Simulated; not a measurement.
Reactions of CH7ClOSi2 (`C[SiH2][SiH](O)Cl`).

Calculated with an electronic-structure code (gas phase, PBE0-D4/def2-TZVP geometries, no zero-point term in ΔE). CBS: MP2 limit from def2 TZ/QZ plus the TZ coupled-cluster correction, frozen cores. This one scheme is used for every species. DFT in def2-TZVPP. No spin–orbit coupling; open shells (•) take unrestricted orbitals. Elements past krypton have def2 core potentials. For Ga, Ge, Mo outer-core shells are correlated without core-valence functions, which leaves a few kJ/mol of doubt a bond. Scalar relativity is left out up to krypton. Each species was taken in one conformer, which may not be the lowest.

```csv
reaction,CCSD(T)/CBS(def2) (eV)
`C[SiH2][SiH](O)Cl` → `O[SiH]Cl`• + `C[SiH2]`•,?
`C[SiH2][SiH](O)Cl` + `[NH]=[Mo](=[NH])([F])[F]` → `C[SiH2][SiH](F)Cl` + `[NH]=[Mo](=[NH])([OH])[F]`,-0.12
`C[SiH2][SiH](O)Cl` + H₂S → `O[SiH](S)Cl` + `C[SiH3]`,?
`C[SiH2][SiH](O)Cl` + `[SH][GeH2][Cl]` → `O[SiH](Cl)[S][GeH2][Cl]` + `C[SiH3]`,?
`C[SiH2][SiH](O)Cl` + H–F → `O[SiH](Cl)[SiH2]F` + CH₄,-1.24
`C[SiH2][SiH](O)Cl` + `[F][Ga]([Cl])[GeH3]` → `O[SiH](Cl)[GeH3]` + `C[SiH2][Ga]([F])[Cl]`,0.03
`C[SiH2][SiH](O)Cl` → `[CH2]` (triplet) + `O[SiH]([SiH3])Cl`,4.95
`C[SiH2][SiH](O)Cl` + `N[CH2][GeH3]` → `C[SiH2][CH2][GeH3]` + `N[SiH](O)Cl`,-1.84
`C[SiH2][SiH](O)Cl` + `C[Si@@H](Cl)S[Si@@H](F)Cl` → `C[SiH2]S[SiH](C)Cl` + `O[Si@H](Cl)[Si@H](F)Cl`,0.12
`C[SiH2][SiH](O)Cl` + H–F → `C[SiH2][SiH](O)F` + HCl,-0.37
```

Task: Fill in the missing values. (Best estimate.)

Result: the program gave: `C[SiH2][SiH](O)Cl` → `O[SiH]Cl`• + `C[SiH2]`•: +3.52 eV; `C[SiH2][SiH](O)Cl` + H₂S → `O[SiH](S)Cl` + `C[SiH3]`: -0.72 eV; `C[SiH2][SiH](O)Cl` + `[SH][GeH2][Cl]` → `O[SiH](Cl)[S][GeH2][Cl]` + `C[SiH3]`: -0.82 eV.

Largest T1 diagnostic: 0.022, for `[NH]=[Mo](=[NH])([OH])[F]`.

Wall times of runs on species here (2 to 15 atoms): PBE0-D4/def2-TZVPP single point (27 runs), 0.15 to 7.5 s each on 2 to 4 threads, plus one NVIDIA H100 GPU for 4 of the runs; PBE0-D4/def2-TZVP vibrational analysis (20 runs), 1.2 s to 4.6 min each on 2 to 4 threads, plus one NVIDIA H100 GPU for one of the runs. They ran on various AMD EPYC, Arm Neoverse and Intel Xeon processors (where recorded). Some hosts and some GPUs were shared, so the times are rough. The program was a development build.
